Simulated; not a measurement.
**Isomers**

Structures of C₂H₄ClSi (charge +1), closed shell, relaxed at PBE0-D4/def2-TZVP (vibrations not checked; lower isomers may exist, and structures with a doubtful reference or unclear bonds are left out). Basis: def2-TZVPP; cores frozen in the correlated methods. B3LYP uses VWN-RPA correlation.

Problem. Rank them by CCSD(T) energy, lowest first, and give each one's height above the lowest. Links in brackets join atoms within 1.22 times the sum of their covalent radii (1.1 for two metals). (To be estimated.)
A.
C₂H₄ClSi ([CH2][C]1[SiH2][Cl]1), total charge +1
```
8
angstrom
C 0.4565 1.1122 -0.1091
C 0.3109 -0.1831 -0.1664
Si 0.4714 -1.9618 0.0590
Cl -1.0155 -1.0379 -1.2411
H 1.2430 1.5008 0.5342
H 1.4714 -2.6830 -0.7387
H -0.1532 1.8202 -0.6588
H -0.1792 -2.5838 1.2194
```
B.
C₂H₄ClSi ([CH2][C]([SiH2])[Cl]), total charge +1
```
8
angstrom
C -0.1611 1.3006 -0.2757
C -0.4146 -0.0138 -0.4420
Si 0.4858 -1.1566 0.6109
Cl -1.5282 -0.6258 -1.5824
H -0.6617 2.0599 -0.8704
H 0.5571 1.6415 0.4640
H 1.4391 -0.5949 1.5837
H 0.2837 -2.6109 0.5120
```
C.
C₂H₄ClSi ([CH][C][SiH2][ClH]), total charge +1
```
8
angstrom
C 2.1357 -0.0457 0.2061
C 0.9665 -0.2537 -0.0083
Si -0.7266 -0.6470 -0.3361
Cl -1.7916 1.3962 -0.1088
H 3.1744 0.1354 0.3938
H -1.3531 1.7219 1.0671
H -1.4453 -1.4018 0.6993
H -1.1311 -0.8406 -1.7356
```

Solution. By the calculation: A (0.0 kJ/mol), C (20.3 kJ/mol), B (26.2 kJ/mol). Heights count from the lowest.

Problem. Do PBE-D4, r2SCAN-D4, PBE0-D4, B3LYP-D4, wB97M-V, HF, MP2 give the same order? (Judge from chemistry; the calculation decides.)

Solution. By the calculation: Lowest first: PBE-D4 A < B < C; r2SCAN-D4 A < B < C; PBE0-D4 A < B < C; B3LYP-D4 A < B < C; wB97M-V A < B < C; HF A < B < C. The others agree with CCSD(T).

No T1 diagnostic of these runs exceeds 0.015.

For scale, one of the runs: CCSD(T)/def2-TZVPP, 202 basis functions, launched by `dft run in.yaml --threads 2 --pin off --events-out ev --progress --plain --max-ram 4352MiB`. Time: 68 s of wall clock on 2 CPU threads of an Intel Xeon Platinum 8259CL; the host was shared. Peak host memory: 2.4 GiB.
